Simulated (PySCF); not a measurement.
ClCs, singlet, at a GFN2-xTB geometry (such geometries of metal compounds can be far from the true shape) (core potentials on Cs).

Input for PySCF:
```python
from pyscf import gto, scf

mol = gto.M(
    atom='''
Cs   -0.00000000   -0.00000000   -0.68024263
Cl    0.00000000    0.00000000    2.20078499
''',
    basis='def2-tzvp',
    ecp={'Cs': 'def2-tzvp'},
    verbose=4,
)

mf = scf.RHF(mol)
mf = mf.density_fit(auxbasis='def2-universal-jkfit')
mf.kernel()
mf.analyze()
```

Question: What does this run give for the nuclear repulsion energy, HOMO-LUMO gap, number of basis functions, HOMO energy, total energy, dipole moment?

Answer: 
```yaml
nuclear_repulsion_energy: 28.1025 Eh
HOMO-LUMO gap: 8.90 eV
number_of_basis_functions: 66
HOMO energy: -9.05 eV
total_energy: -958.902016 Ry
dipole_moment: 10.69 D
```
